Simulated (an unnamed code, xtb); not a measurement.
# Isomers of C3H5ClN2Si in order of energy

4 gas-phase structures of C3H5ClN2Si, from a drawn sample of its isomers (lower ones may exist). Each was relaxed with GFN2-xTB:

A. `Cl[SiH2]n1ccnc1`, a singlet
B. `[SiH3]n1ccnc1Cl`, a singlet
C. `[SiH3]n1cnc(Cl)c1`, a singlet
D. `[SiH3]n1cncc1Cl`, a singlet

Problem. Which do you expect lowest at r2SCAN-D4/def2-SVP, and how would the others follow?

Solution. Calculated order at r2SCAN-D4/def2-SVP: A (0.000), B (1.548), C (1.577), D (1.601) eV. Less than 1 kcal/mol parts B and C; C and D, so the order within those pairs means little.

Energies above the lowest of each column, in eV; the last columns are at PBE0-D3(BJ)/def2-SVP geometries and were run for some of them only (a dash: not run or not comparable):

```json
{"structure": "A", "GFN2-xTB": "0.000", "HF/STO-3G": "0.000", "r2SCAN-D4/def2-SVP": "0.000", "PBE0-D3(BJ)/def2-SVP": "0.000", "CCSD(T)/def2-SVP + ΔMP2/def2-TZVPP": "0.000"}
{"structure": "B", "GFN2-xTB": "0.911", "HF/STO-3G": "1.583", "r2SCAN-D4/def2-SVP": "1.548", "PBE0-D3(BJ)/def2-SVP": "1.542", "CCSD(T)/def2-SVP + ΔMP2/def2-TZVPP": "1.653"}
{"structure": "C", "GFN2-xTB": "0.998", "HF/STO-3G": "1.504", "r2SCAN-D4/def2-SVP": "1.577", "PBE0-D3(BJ)/def2-SVP": "1.596", "CCSD(T)/def2-SVP + ΔMP2/def2-TZVPP": "1.669"}
{"structure": "D", "GFN2-xTB": "0.952", "HF/STO-3G": "1.565", "r2SCAN-D4/def2-SVP": "1.601", "PBE0-D3(BJ)/def2-SVP": "–", "CCSD(T)/def2-SVP + ΔMP2/def2-TZVPP": "–"}
```

Every level run on A puts it lowest or level with the lowest. Flexible structures stand in one conformer each, not always the lowest. Frequencies (GFN2-xTB) were run for A, B, C alone. ΔMP2 is the change of the MP2 energy from the smaller to the larger basis.

Over these structures GFN2-xTB departs from r2SCAN-D4/def2-SVP by 0.233 eV on average once a common shift is removed. The r2SCAN-D4/def2-SVP energy: about 1.5 s on a shared host (unnamed code).

Hardware for the timed runs behind this: 4 threads of Arm Neoverse V2. The machines were shared, and the unnamed code was a development build.
